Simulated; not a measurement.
Neutral bohrium, 107 electrons, occupied as [Rn] 5f14 6d4.5 7s2 7p0.5 (fractional occupations, a model configuration).

All-electron calculation, non-relativistic Kohn-Sham, PBE, spin-polarised, spherical densities, point nucleus; open shells are filled with parallel spins first (spin-orbit coupling, left out, can overturn this in heavy ions); relativity is left out, which matters for an element this heavy. Program: a radial shooting solver on a logarithmic mesh with Libxc functionals.

Energy parts (hartree):
total: -36739.2806
kinetic: 36732.9749
electron-nucleus: -87136.6042
Hartree: 14222.4426
exchange-correlation: -558.0939

Orbitals (lengths in bohr, moments of r in powers of bohr; r(90%) holds 90 % of the orbital's charge):
| orbital | occ. | eigenvalue (hartree) | r(90%) |
|---|---|---|---|
| 1s up | 1 | -5052.005 | 0.0251 |
| 1s down | 1 | -5052.005 | 0.0251 |
| 2s up | 1 | -903.5853 | 0.0899 |
| 2s down | 1 | -903.5799 | 0.0899 |
| 2p up | 3 | -878.6484 | 0.0796 |
| 2p down | 3 | -878.6441 | 0.0796 |
| 3s up | 1 | -239.4337 | 0.210 |
| 3s down | 1 | -239.4318 | 0.210 |
| 3p up | 3 | -226.8155 | 0.203 |
| 3p down | 3 | -226.8137 | 0.203 |
| 3d up | 5 | -203.2291 | 0.181 |
| 3d down | 5 | -203.2259 | 0.181 |
| 4s up | 1 | -65.52950 | 0.426 |
| 4s down | 1 | -65.52651 | 0.426 |
| 4p up | 3 | -59.39098 | 0.427 |
| 4p down | 3 | -59.38769 | 0.427 |
| 4d up | 5 | -47.86313 | 0.424 |
| 4d down | 5 | -47.85905 | 0.424 |
| 4f up | 7 | -31.65152 | 0.408 |
| 4f down | 7 | -31.64767 | 0.408 |
| 5s up | 1 | -15.18389 | 0.836 |
| 5s down | 1 | -15.17658 | 0.836 |
| 5p up | 3 | -12.57013 | 0.866 |
| 5p down | 3 | -12.56295 | 0.866 |
| 5d up | 5 | -7.85844 | 0.943 |
| 5d down | 5 | -7.85062 | 0.942 |
| 5f up | 7 | -1.99922 | 1.20 |
| 5f down | 7 | -1.98285 | 1.19 |
| 6s up | 1 | -2.30976 | 1.84 |
| 6s down | 1 | -2.23488 | 1.83 |
| 6p up | 3 | -1.52320 | 2.06 |
| 6p down | 3 | -1.43649 | 2.04 |
| 6d up | 4.5 | -0.36421 | 2.99 |
| 6d down | 0 | -0.26735 | 3.14 |
| 7s up | 1 | -0.20986 | 5.16 |
| 7s down | 1 | -0.16426 | 5.56 |
| 7p up | 0.5 | -0.08352 | 7.01 |
| 7p down | 0 | -0.05687 | 7.76 |

The highest occupied level is 7p up at -2.273 eV. The configuration is held as typed, so some empty levels lie below it. Spin moment in Bohr magnetons: 5. The density falls to 0.001 e/bohr^3 at r = 5.19 bohr. Summed over all electrons, <r^2> = 102.1 bohr^2, which gives a Langevin (diamagnetic) susceptibility term of -80.8 x 10^-6 cm^3/mol.

Run on one thread of a shared host, so times are rough (Arm Neoverse N1): 0.39 s of CPU time, 0.39 s wall, 14 iterations on 2728 mesh points.
